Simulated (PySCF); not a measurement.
# La(CH3)3: one run

La(CH3)3 (singlet). PySCF 2.14.0, RKS r2SCAN, La x2c-SVPall, C x2c-SVPall, H x2c-SVPall; spin-free X2C-1e, Gaussian nucleus; density fitting; no spin-orbit coupling. Purpose: basis and core treatment x2c-SVP.

```python
mol = gto.M(atom='''
La    -0.00000     0.00000     0.99643
C      2.27523     0.00110    -0.01885
H      2.34420     0.76982    -0.81512
H      3.10297     0.21337     0.68851
H      2.51395    -0.96936    -0.49906
C     -1.13856     1.96986    -0.01885
H     -1.83879     1.64522    -0.81512
H     -1.73627     2.58056     0.68851
H     -0.41748     2.66183    -0.49906
C     -1.13666    -1.97095    -0.01885
H     -0.50541    -2.41504    -0.81512
H     -1.36670    -2.79394     0.68851
H     -2.09647    -1.69247    -0.49906''',
    basis={'La': 'x2c-SVPall', 'C': 'x2c-SVPall', 'H': 'x2c-SVPall'},
    nucmod='G',
    charge=0, spin=0)
mf = dft.RKS(mol, xc='R2SCAN')
mf.grids.atom_grid = (99, 590)  # f atoms: unpruned, at least (60, 302)
mf = mf.density_fit()  # fitting sets: La AutoAux, C AutoAux, H AutoAux
mf = mf.sfx2c1e()
mf.conv_tol = 1e-08; mf.max_cycle = 55
mf.kernel(dm0)  # dm0: free metal ions and neutral atoms
mf.nuc_grad_method().kernel()
```

Run from Python with OMP_NUM_THREADS=2; the lines above give its settings. Where DIIS fails, smearing, a level shift and second-order steps follow.
It took 110 s on 2 threads of Intel(R) Xeon(R) Platinum 8259CL CPU @ 2.50GHz (Skylake/Cascade Lake), on a shared host.

(1) Where do the frontier levels lie, over both spins?

(2) What are the Mulliken charges and spins?

(3) What forces act on the atoms (eV/Å)?

The geometry was relaxed with r2SCAN (La lcecp-1-SVP with ECP46, C def2-SVP, H def2-SVP).

Answers

(1) HOMO -5.09 eV, LUMO -1.75 eV. 

(2) 
| atom | charge (e) | spin (e) |
| --- | --- | --- |
| La1 | 1.005 | 0.000 |
| C2 | -0.516 | 0.000 |
| H3 | 0.068 | 0.000 |
| H4 | 0.048 | 0.000 |
| H5 | 0.065 | 0.000 |
| C6 | -0.516 | 0.000 |
| H7 | 0.068 | 0.000 |
| H8 | 0.048 | 0.000 |
| H9 | 0.065 | 0.000 |
| C10 | -0.516 | 0.000 |
| H11 | 0.068 | 0.000 |
| H12 | 0.048 | 0.000 |
| H13 | 0.065 | 0.000 |

(3) 
```
La   0.00  0.00 -0.39
C   -0.12 -0.01  0.09
H   -0.02  0.00  0.02
H   -0.01  0.00  0.01
H   -0.03  0.01  0.01
C    0.07 -0.10  0.09
H    0.01 -0.02  0.02
H    0.00 -0.01  0.01
H    0.01 -0.03  0.01
C    0.05  0.11  0.09
H    0.01  0.02  0.02
H    0.01  0.00  0.01
H    0.02  0.02  0.01
```
Forces carry noise of the integration grid, about 0.01 to 0.03 eV/Å.
